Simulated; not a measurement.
CH6BClSi2 (`ClC1B[SiH2][SiH2]1`). Total charge 0; spin multiplicity 1.

Cartesian coordinates in Å:
```
Cl 1.221 -0.322 2.668
C 0.965 -0.123 0.935
B 0.224 -1.167 0.111
Si -0.389 -0.429 -1.610
Si -0.547 0.977 0.289
H 1.814 0.411 0.507
H -0.511 -1.933 0.666
H 0.527 0.254 -2.556
H -1.592 -0.988 -2.265
H 0.001 2.334 0.056
H -1.713 0.985 1.198
```

What are the harmonic wavenumbers in cm⁻¹ at PBE0-D4/def2-TZVP (finite differences of forces, unscaled)? (An estimate is asked.)

Computed: 81, 179, 229, 276, 358, 382, 471, 499, 539, 560, 601, 651, 696, 790, 804, 901, 910, 927, 999, 1114, 1260, 2233, 2240, 2266, 2272, 2608, 3119.

Is this a minimum?

Yes, all 27 modes are real.

Give the ideal-gas thermochemistry at 298.15 K and 1 bar (rigid rotor, harmonic oscillator; point group C1, symmetry number 1).

Zero-point energy 167.3 kJ/mol; H(298) − E = 189.4 kJ/mol; entropy 354.5 J/(mol·K), of which translation 168.6, rotation 117.1, vibration 68.8; G(298) − E = 83.7 kJ/mol. Modes under 100 cm⁻¹ are hindered rotations or soft bends, so the harmonic entropy is rough.

And at 400, 500, 600, 800 and 1000 K?


```json
{"T (K)": "400", "H − E (kJ/mol)": "203.4", "S (J/mol/K)": "394.6", "G − E (kJ/mol)": "45.5"}
{"T (K)": "500", "H − E (kJ/mol)": "219.2", "S (J/mol/K)": "429.7", "G − E (kJ/mol)": "4.3"}
{"T (K)": "600", "H − E (kJ/mol)": "236.5", "S (J/mol/K)": "461.3", "G − E (kJ/mol)": "-40.3"}
{"T (K)": "800", "H − E (kJ/mol)": "274.6", "S (J/mol/K)": "516.0", "G − E (kJ/mol)": "-138.2"}
{"T (K)": "1000", "H − E (kJ/mol)": "316.1", "S (J/mol/K)": "562.2", "G − E (kJ/mol)": "-246.1"}
```

Wall-clock times of runs on this molecule (11 atoms): PBE0-D4/def2-TZVP relaxation, 69 s; PBE0-D4/def2-TZVP vibrational analysis, 3.8 min. They ran on 4 threads of Arm Neoverse V1 (where recorded). Some hosts were shared, so the times are rough. The program was a development build.
